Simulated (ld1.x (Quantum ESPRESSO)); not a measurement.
**Ac (Z = 89): TM pseudisation with PBE, scalar-relativistic reference atom.**

Input for ld1.x (Quantum ESPRESSO) 7.5:

```
&input
   title='Ac', zed=89., rel=1, dft='PBE', iswitch=3,
   config='[Rn] 5f-2 6d1 7s2 7p0',
   nld=4, rlderiv=4.20, eminld=-5.0, emaxld=5.0, deld=0.02
 /
 &inputp
   pseudotype=2, tm=.true., lloc=2,
   nlcc=.false.,
   file_pseudopw='Ac.UPF', file_wfcaegen='ae.wfc', file_wfcncgen='nc.wfc', file_beta='beta', file_chi='chi'
 /
4
6S  1  0   2.00   0.00  1.85  1.85  0.0
6P  2  1   6.00   0.00  1.75  1.75  0.0
5F  4  3  -2.00   0.05  2.90  2.90  0.0
6D  3  2   1.00   0.00  3.85  3.85  0.0
 &test
   configts(1)='6s2 6p6 6d1 7s2 7p0'
 /
```

Command:

```bash
ld1.x < Ac.in > Ac.out
```

The program printed (shortened: banner, matrices, multipoles, cross overlaps and the repeated all-electron block are left out):

```
Program LD1 v.7.5
     --------------------------- All-electron run ----------------------------

     Ac
     scalar relativistic calculation

     atomic number is 89.00
     dft =PBE   lsd =0 sic =0 latt =0  beta=0.20 tr2=1.0E-14
     Exchange-correlation= PBE
                           (   1   4   3   4   0   0   0)
     mesh =1289 r(mesh) = 100.62127 a.u. xmin = -7.00 dx = 0.01250
     1 Ry =  13.60569312 eV, c = 137.03599908

     n l     nl                  e(Ry)          e(Ha)          e(eV)
     1 0     1S 1( 2.00)     -7873.5173     -3936.7586   -107124.6601
     2 0     2S 1( 2.00)     -1453.4931      -726.7466    -19775.7817
     2 1     2P 1( 6.00)     -1219.9261      -609.9631    -16597.9405
     3 0     3S 1( 2.00)      -362.4540      -181.2270     -4931.4373
     3 1     3P 1( 6.00)      -297.0770      -148.5385     -4041.9378
     4 0     4S 1( 2.00)       -90.0625       -45.0313     -1225.3629
     4 1     4P 1( 6.00)       -68.6904       -34.3452      -934.5801
     3 2     3D 1(10.00)      -237.6221      -118.8111     -3233.0140
     5 0     5S 1( 2.00)       -19.3143        -9.6571      -262.7838
     5 1     5P 1( 6.00)       -12.8720        -6.4360      -175.1327
     4 2     4D 1(10.00)       -46.2487       -23.1244      -629.2460
     6 0     6S 1( 2.00)        -2.9832        -1.4916       -40.5879
     5 2     5D 1(10.00)        -5.8894        -2.9447       -80.1288
     4 3     4F 1(14.00)       -22.1056       -11.0528      -300.7615
     6 1     6P 1( 6.00)        -1.4789        -0.7394       -20.1211
     6 2     6D 1( 1.00)        -0.1655        -0.0828        -2.2521
     7 0     7S 1( 2.00)        -0.2899        -0.1450        -3.9448
     7 1     7P 1( 0.00)        -0.0870        -0.0435        -1.1843

     final scf error:  8.0E-15 reached in  30 iterations

     Etot =  -51407.762214 Ry,  -25703.881107 Ha, -699438.236826 eV

     Ekin =   59735.427838 Ry,   29867.713919 Ha,  812741.899737 eV
     Encl = -129524.662602 Ry,  -64762.331301 Ha,-1762272.811219 eV
     Eh   =   19271.067127 Ry,    9635.533563 Ha,  262196.225477 eV
     Exc  =    -889.594577 Ry,    -444.797289 Ha,  -12103.550820 eV

     normalization and overlap integrals

     s(1S/1S) =  1.000000  <r> =   0.0143  <r2> =    0.0003  r(max) =   0.0086
     s(2S/2S) =  1.000000  <r> =   0.0602  <r2> =    0.0043  r(max) =   0.0510
     s(2P/2P) =  1.000000  <r> =   0.0556  <r2> =    0.0038  r(max) =   0.0428
     s(3S/3S) =  1.000000  <r> =   0.1552  <r2> =    0.0276  r(max) =   0.1439
     s(3P/3P) =  1.000000  <r> =   0.1588  <r2> =    0.0293  r(max) =   0.1457
     s(4S/4S) =  1.000000  <r> =   0.3376  <r2> =    0.1286  r(max) =   0.3203
     s(4P/4P) =  1.000000  <r> =   0.3625  <r2> =    0.1492  r(max) =   0.3409
     s(3D/3D) =  1.000000  <r> =   0.1442  <r2> =    0.0243  r(max) =   0.1193
     s(5S/5S) =  1.000000  <r> =   0.7140  <r2> =    0.5696  r(max) =   0.6780
     s(5P/5P) =  1.000000  <r> =   0.8047  <r2> =    0.7266  r(max) =   0.7493
     s(4D/4D) =  1.000000  <r> =   0.3773  <r2> =    0.1639  r(max) =   0.3452
     s(6S/6S) =  1.000000  <r> =   1.5994  <r2> =    2.8576  r(max) =   1.4533
     s(5D/5D) =  1.000000  <r> =   0.9607  <r2> =    1.0495  r(max) =   0.8597
     s(4F/4F) =  1.000000  <r> =   0.3787  <r2> =    0.1688  r(max) =   0.3009
     s(6P/6P) =  1.000000  <r> =   1.9756  <r2> =    4.3956  r(max) =   1.7531
     s(6D/6D) =  1.000000  <r> =   3.5567  <r2> =   15.1206  r(max) =   2.6482
     s(7S/7S) =  1.000000  <r> =   4.3386  <r2> =   21.2421  r(max) =   3.7579
     s(7P/7P) =  1.000000  <r> =   6.3304  <r2> =   45.8454  r(max) =   5.2011

     ------------------------ End of All-electron run ------------------------

     --------------------- Generating NC pseudopotential ---------------------

      Generating local pot.: lloc=2, matching radius rcloc =   3.8500

      Wfc   6S  rcut= 1.843  Using Troullier-Martins method

      Wfc   6P  rcut= 1.753  Using Troullier-Martins method

      Wfc   5F  rcut= 2.890  Using Troullier-Martins method

     ------------------- End of pseudopotential generation -------------------

     Computing logarithmic derivative in   4.17926

       Warning: n=1, l=0 expected 0 nodes, found 1
       Setting wfc to zero for this iteration
       (This warning will only be printed once per wavefunction)

       Warning: n=2, l=1 expected 0 nodes, found 1
       Setting wfc to zero for this iteration
       (This warning will only be printed once per wavefunction)

     Computing logarithmic derivative in   4.17926
     Computing the partial wave expansion
     R is outside the sphere for l=    0 j= 0.00
     R is outside the sphere for l=    1 j= 0.00
       no projector for channel:   2
     R is outside the sphere for l=    3 j= 0.00

     ---------------------- Testing the pseudopotential ----------------------

     Ac
     scalar relativistic calculation

     atomic number is 89.00   valence charge is 11.00
     dft =PBE   lsd =0 sic =0 latt =0  beta=0.20 tr2=1.0E-14
     mesh =1289 r(mesh) = 100.62127 xmin = -7.00 dx = 0.01250

     n l     nl             e AE (Ry)        e PS (Ry)    De AE-PS (Ry)
     1 0     6S   1( 2.00)       -2.98315       -2.98317        0.00001
     2 1     6P   1( 6.00)       -1.47887       -1.47888        0.00001
     3 2     6D   1( 1.00)       -0.16552       -0.16552        0.00000
     2 0     7S   1( 2.00)       -0.28994       -0.36280        0.07286  !
     3 1     7P   1( 0.00)       -0.08705       -0.08934        0.00230

     eps = 5.9E-15  iter = 25

     Etot =  -51407.762214 Ry,  -25703.881107 Ha, -699438.236826 eV
     Etotps =   -61.147598 Ry,     -30.573799 Ha,    -831.955456 eV

     Ekin =      14.052046 Ry,       7.026023 Ha,     191.187822 eV
     Encl =    -109.557501 Ry,     -54.778750 Ha,   -1490.605733 eV
     Ehrt =      47.750526 Ry,      23.875263 Ha,     649.679010 eV
     Ecxc =      -7.848067 Ry,      -3.924033 Ha,    -106.778389 eV
     Epseu=      -5.544603 Ry,      -2.772301 Ha,     -75.438166 eV

     ---------------------- End of pseudopotential test ----------------------
```

Generation and configuration tests took about 3 s on one core of a shared server CPU.
